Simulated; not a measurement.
Reactions of C3H8O (`CCCO`).

Calculated with an electronic-structure code (gas phase, PBE0-D4/def2-TZVP geometries, no zero-point term in ΔE). CCSD(T)/CBS is the MP2 limit (def2-TZVPP, def2-QZVPP) plus CCSD(T) − MP2 in def2-TZVPP, frozen cores. This one scheme is used for every species, atoms too. Functionals use def2-TZVPP. Open shells (•) are unrestricted, without spin–orbit coupling. Spin–orbit coupling would lower the free atoms: a little for C, O. def2 core potentials past Kr. For Te outer-core shells are correlated without core-valence functions, so the limit isn't a true one: a few kJ/mol of doubt a bond, and 10 to 20 or more in all where bonds break to atoms. One conformer a species, not always the lowest.

| reaction | HF/CBS(def2) (eV) | PBE0-D4 (eV) | B2PLYP (eV) | MP2/CBS(def2) (eV) |
| --- | --- | --- | --- | --- |
| `CCCO` + H₂Te → `OC[TeH]` + `CC` | 0.16 | 0.02 | 0.00 | -0.04 |
| `CCCO` → 3 C• + 8 H• + O• | 35.59 | 48.03 | 47.44 | 48.41 |
| `CCCO` + `Sc1ccccc1` → `CCSc1ccccc1` + CH₃OH | 0.24 | 0.10 | 0.14 | 0.05 |
| `CCCO` + NH₃ → `NCCO` + CH₄ | 0.20 | 0.22 | 0.21 | 0.27 |
| `CCCO` + `O[SiH3]` → `OCCO[SiH3]` + CH₄ | 0.23 | 0.27 | 0.25 | 0.34 |
| `CCCO` → `[CH2]` (triplet) + `CCO` | 2.99 | 4.48 | 4.40 | 4.64 |
| `CCCO` + `CCCC` → `CCCCCCC` + H₂O | -0.25 | -0.42 | -0.35 | -0.57 |
| `CCCO` + `O[Si](O)(O)O` → `CCO[Si](O)(O)O` + CH₃OH | 0.48 | 0.56 | 0.55 | 0.64 |
| `CCCO` + CH₃SH → `CSC` + `CCO` | 0.05 | 0.01 | 0.01 | 0.00 |
| `CCCO` + `C=S` → `OCC=S` + `CC` | -0.24 | -0.45 | -0.37 | -0.36 |

Task: Give the CCSD(T)/CBS values in the same order. (An estimate is asked.)

Result: Computed: 0.01, 47.93, 0.11, 0.25, 0.30, 4.51, -0.50, 0.58, 0.03, -0.31 eV.

Largest T1 diagnostic: 0.016, for `C=S`.

Wall times of runs on species here (3 to 23 atoms): PBE0-D4/def2-TZVPP single point (23 runs), 0.2 to 11 s each on 2 to 4 threads, plus one NVIDIA H100 GPU for 4 of the runs; PBE0-D4/def2-TZVP vibrational analysis (19 runs), 0.8 s to 4.9 min each on 2 to 4 threads, plus one NVIDIA H100 GPU for one of the runs. They ran on various AMD EPYC, Arm Neoverse and Intel Xeon processors (where recorded). Some hosts and some GPUs were shared, so the times are rough. The program was a development build.
